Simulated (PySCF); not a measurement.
Input for PySCF:
```python
from pyscf import gto, scf, dft
from pyscf.hessian import thermo

mol = gto.Mole()
mol.atom = '''
    C     1.45129162   -0.12510691   -0.18452960
    C     0.00532201   -0.00045878   -0.00067669
    F    -0.81113328   -1.06942716    0.03713943
    F    -0.60283370    1.19131654    0.14264440
    H     2.08216787    0.79584884   -0.20824964
    H     1.90385317   -1.13945915   -0.29856710
'''
mol.basis = 'sto-3g'
mol.charge = 1
mol.spin = 1
mol.verbose = 3
mol.nucprop = {5: {'mass': 2.0141018}}
mol.build()

mf = dft.UKS(mol)
mf.xc = 'pbe'
mf.kernel()
hess = mf.Hessian().kernel()
freq = thermo.harmonic_analysis(mf.mol, hess)
print('frequencies / cm-1', freq['freq_wavenumber'].round(1))
th = thermo.thermo(mf, freq['freq_au'], 298.15, 101325)
print('ZPE / Eh', th['ZPE'][0])
```

Problem. What does this run give for the nuclear repulsion energy, number of basis functions, Mulliken (on the basis functions themselves) charges in atom order, harmonic frequencies (imaginary ones negative)?

Solution. 
| Quantity | Value |
|---|---|
| nuclear repulsion energy | 112.6128 Eh |
| number of basis functions | 22 |
| Mulliken (on the basis functions themselves) charges in atom order | C1 -0.02, C2 0.32, F3 0.14, F4 0.14, H5 0.20, H6 0.20 |
| harmonic frequencies (imaginary ones negative) | 314, 342, 486, 523, 715, 815, 919, 1276, 1440, 1483, 2463, 3365 cm⁻¹ |

These values belong to the state on which the SCF converged, which isn't shown to be the lowest.
